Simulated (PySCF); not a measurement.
F3In, charge -1, doublet, geometry from GFN2-xTB (such geometries of metal compounds can be far from the true shape) (a state made from the parent by changing its charge; the spin is typed, not shown lowest) (all electrons, no relativity).

Here is a job for PySCF.
```python
from pyscf import gto, scf

mol = gto.M(
    atom='''
In   -0.00000000    0.00000000   -0.00000000
F    -1.95003473   -1.18606829    0.03491373
F     0.01763842    2.14457977   -0.78171535
F     1.93239631   -0.95851148    0.74680162
''',
    basis='3-21g',
    charge=-1,
    spin=1,
    verbose=4,
)

mf = scf.UHF(mol)
mf.kernel()
mf.analyze()
```

**Question.** Give the nuclear repulsion energy at the level HF/3-21G in PySCF.

**Answer.** 339.2259 Eh

**Question.** Predict the total energy from HF/3-21G.

**Answer.** -6011.4514 Eh

**Question.** Estimate the <S^2> that HF/3-21G returns for this input.

**Answer.** 0.780

**Question.** What is the computed HOMO energy (HF/3-21G)?

**Answer.** -2.14 eV

**Question.** What is the computed number of basis functions (HF/3-21G)?

**Answer.** 58

These values belong to the state on which the SCF converged, which isn't shown to be the lowest.
